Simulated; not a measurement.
The numbers below are computed, except where a source is named.
Excited configurations of neutral actinium: one electron is placed in a higher orbital outside [Rn] 7s2. The ground configuration is [Rn] 6d1 7s2. Code: a radial shooting solver on a logarithmic mesh with Libxc functionals. Model: Dirac Kohn-Sham, PBE, spin-unpolarised, spherical densities, finite nucleus; open shells fill j = l - 1/2 first; Fermi nuclear charge, rms radius 5.6697 fm. Excitation = E - E(ground); binding = E(ion) - E, where the ion is the core of charge +1; n* = 1/sqrt(2 binding) in atomic units, and the quantum defect is n - n*.

outer orbital  excitation (eV)  binding (eV)     n*  quantum defect
6f5/2                    4.398         0.941  3.802           2.198
7p1/2                    1.171         4.169  1.807           5.193
7d3/2                    3.826         1.513  2.998           4.002
7f5/2                    4.670         0.670  4.508           2.492

The Delta-SCF ionisation energy is 5.339 eV (NIST Atomic Spectra Database: 5.380 eV, measured). Self-interaction in the functional shifts the binding energies and quantum defects, so they are the method's values and not measured ones. Spin polarisation and multiplet splitting are left out, so open shells lie too high by an amount that depends on their filling.

Beside tabulated values, note that spin-unpolarised runs miss the spin-polarisation part of the exchange energy of open shells.

Time and hardware: 6 timed runs behind this took 0.24 to 0.37 s of wall time each (median 0.27 s), on one thread (processor not recorded).
